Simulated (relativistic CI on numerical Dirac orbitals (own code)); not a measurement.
# At⁵⁶⁺: computed level list

Calculated at this level of theory: Dirac-Coulomb-Breit CI, orbitals from a KLI potential per configuration, model QED, unscaled Slater integrals (own radial code, finite nucleus).

CI space (outside the closed core [Ar]): 3d10 4s, 3d10 4p, 3d10 4d, 3d10 4f, 3d10 5s, 3d10 5p, 3d10 5d, 3d10 5f, 3d10 5g, 3d9 4p2, 3d10 6s, 3d9 4s2, 3d10 6p, 3d8 4s 4p2, 3d9 4p 4d, 3d10 6d. Levels of other configurations are missing.

The lowest level is 3d10 4s 2S_1/2, with 100 % of that term; Hund's rules for 3d10 4s give 2S with J = 1/2, in agreement.

```tsv
No.	Configuration	Term	J	E (eV)	%	Next component (%)	Lifetime (s)
1	3d10 4s	2S	1/2	0.00	100		
2	3d10 4p	2P°	1/2	126.29	100		1.40e-11
3	3d10 4p	2P°	3/2	337.53	100		6.93e-13
4	3d10 4d	2D	3/2	525.20	100		4.39e-13
5	3d10 4d	2D	5/2	569.52	100		1.78e-12
6	3d10 4f	2F°	5/2	767.94	100		2.11e-12
7	3d10 4f	2F°	7/2	780.49	100		3.09e-12
8	3d10 5s	2S	1/2	1451.35	100		4.53e-14
9	3d10 5p	2P°	1/2	1513.08	100		5.09e-14
10	3d10 5p	2P°	3/2	1613.30	100		9.70e-14
11	3d10 5d	2D	3/2	1703.60	100		7.82e-14
12	3d10 5d	2D	5/2	1725.26	100		6.35e-14
13	3d10 5f	2F°	5/2	1813.87	100		3.61e-14
14	3d10 5f	2F°	7/2	1820.98	100		3.58e-14
15	3d10 5g	2G	7/2	1868.49	100		1.97e-14
16	3d10 5g	2G	9/2	1871.54	100		2.00e-14
17	3d10 6s	2S	1/2	2179.98	100		5.09e-14
18	3d10 6p	2P°	1/2	2214.41	100		5.50e-14
19	3d9 4s2	2D	5/2	2216.62	99		6.32e-11
20	3d10 6p	2P°	3/2	2269.87	100		9.75e-14
21	3d10 6d	2D	3/2	2320.14	100		7.84e-14
22	3d10 6d	2D	5/2	2332.37	100		6.56e-14
23	3d9 4s2	2D	3/2	2345.83	99		2.25e-11
24	3d9 4p2(1S)	2D	5/2	2469.64	36	19 4D	
25	3d9 4p2(1S)	2D	3/2	2600.38	40	33 4F	
26	3d9 4p2(3P)	4D	7/2	2672.32	47	40 4F	
27	3d9 4p2(3P)	2D	3/2	2675.87	33	25 4D	
28	3d9 4p2(3P)	2F	5/2	2676.85	45	28 4P	
29	3d9 4p2(1D)	2G	9/2	2678.48	65	35 4F	
30	3d9 4p2(1D)	2P	3/2	2681.27	52	40 2D	
31	3d9 4p2(1D)	2D	5/2	2681.88	61	24 4P	
32	3d9 4p2(1D)	2P	1/2	2681.95	50	42 2S	
33	3d9 4p2(1D)	2F	7/2	2683.74	71	13 4F	
34	3d9 4p2(3P)	4D	1/2	2799.41	81	15 2P	
35	3d9 4p2(3P)	4F	3/2	2804.41	44	25 4D	
36	3d9 4p2(3P)	4F	5/2	2805.15	55	22 2D	
37	3d9 4p2(1D)	2G	7/2	2808.23	59	23 2F	
38	3d9 4p2(1D)	2P	1/2	2810.55	44	35 4P	
39	3d9 4p2(1D)	2F	5/2	2813.03	52	24 2D	
40	3d9 4p2(1D)	2D	3/2	2813.83	42	27 4P	
41	3d9 4p 4d	4P°	1/2	2844.60	60	19 4D°	
42	3d9 4p 4d	4D°	3/2	2848.01	36	22 4P°	
43	3d9 4p 4d	2H°	9/2	2849.56	40	27 4H°	
44	3d9 4p 4d	4F°	5/2	2852.19	32	19 2D°	
45	3d9 4p 4d	4G°	7/2	2853.07	28	24 2G°
```

Energies count from the lowest computed level; ° marks odd parity; lifetimes are radiative, by E1, M1, E2, M2 decay to levels of this space only; some are left blank where a channel outside the calculation adds to the decay or the decay crosses a small, uncertain gap. Percentages are summed over parent terms; the parents shown are those of the largest component, closed shells are left out there.

The mean weight of the leading LS term, summed over parents, in these 45 levels is 75 %, and that of the leading jj configuration (from the same eigenvectors) 100 %, so jj coupling describes them better and the LS labels are nominal.

At this charge energies of transitions that change n are usually good to better than 1 %, and those within a shell (Δn = 0) to a few per cent.

LS names give the leading component of a level, which can be under half, so a name can repeat, a term be missing and a line seem to break the LS rules.

Run time: the run behind this took 1.3 s (wall time) on one thread (processor not recorded).
